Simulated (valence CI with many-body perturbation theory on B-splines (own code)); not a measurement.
Results of a calculation; reference values are marked as such.
## Th¹⁷⁺: what the settings do

Level of theory: valence CI with perturbative core correlation (CI+MBPT): five valence electrons over a frozen Dirac-Fock core [Xe] 4f14, a basis of 6 s, 6 p, 5 d, 5 f, 1 g functions for each j, with the one-electron correlation potential Σ1 (screened to all orders), the two-electron term Σ2, the three-electron term Σ3, Breit, model QED; selected single and double excitations, second order for the rest, scaled by the run's own slope (own B-spline code, finite nucleus).

No measured spectrum was set against this ion. As an estimate, terms of the open shell hold to 2 to 4 % of their energy, and close levels can change places. Only levels of the ground parity were solved; by the run's estimate the other parity begins above the list, which can be wrong where configurations are misplaced.

The reference run has the lowest level (5d3/2^4 5d5/2) J=5/2 and an ionisation energy of 389.473 eV. Its largest variational space holds 9998 state functions.

Levels are named by their leading jj configuration (3d3/2^4 stands for four electrons in 3d with j = 3/2), which in mixed levels can hold well under half, so a name can repeat and another be missing. Letters in brackets count levels of one name in rising energy.

Changed runs:
A. Breit term on → off
B. size limit of the variational space 10000 → 3000; second order for the rest on → off
C. factor on the speed of light 1 → 100; QED terms on → off
D. start configuration 5d5 → 6d5 (bad on purpose)

Excitation energies of the reference run in cm⁻¹, and shifts in cm⁻¹:

```csv
Level,Reference,A,B
(5d3/2^3 5d5/2^2) J=5/2 [a],45778,+936,+103
(5d3/2^3 5d5/2^2) J=7/2 [a],65831,+978,+154
(5d3/2^3 5d5/2^2) J=3/2 [a],67857,+921,-27
(5d3/2^3 5d5/2^2) J=11/2,70450,+1101,-40
(5d3/2^3 5d5/2^2) J=9/2,76075,+1072,+267
(5d3/2^3 5d5/2^2) J=5/2 [b],79604,+1076,+346
(5d3/2^3 5d5/2^2) J=1/2,83114,+1057,-427
(5d3/2^3 5d5/2^2) J=7/2 [b],88618,+1008,+230
(5d3/2^3 5d5/2^2) J=3/2 [b],109949,+1127,+45
(5d3/2^2 5d5/2^3) J=5/2 [a],112045,+1835,+250
(5d3/2^2 5d5/2^3) J=7/2 [a],123328,+2004,+105
(5d3/2^2 5d5/2^3) J=11/2,126663,+2104,+87
Ionisation energy (eV),389.473,+0.076,-0.096
```

Run C ends with another lowest level, (5d3/2^2 5d5/2^3) J=5/2, and an ionisation energy of 399.954 eV.

Run D: It gave no result: the start configuration must fill the lowest shells above the core. The program said: "6d is not the lowest shell of its kind above the core".

Time and hardware: 4 of the runs behind this took 58 s to 1.7 min of wall time each, on one thread of Arm Neoverse V2. The hosts were shared, so the times are rough.
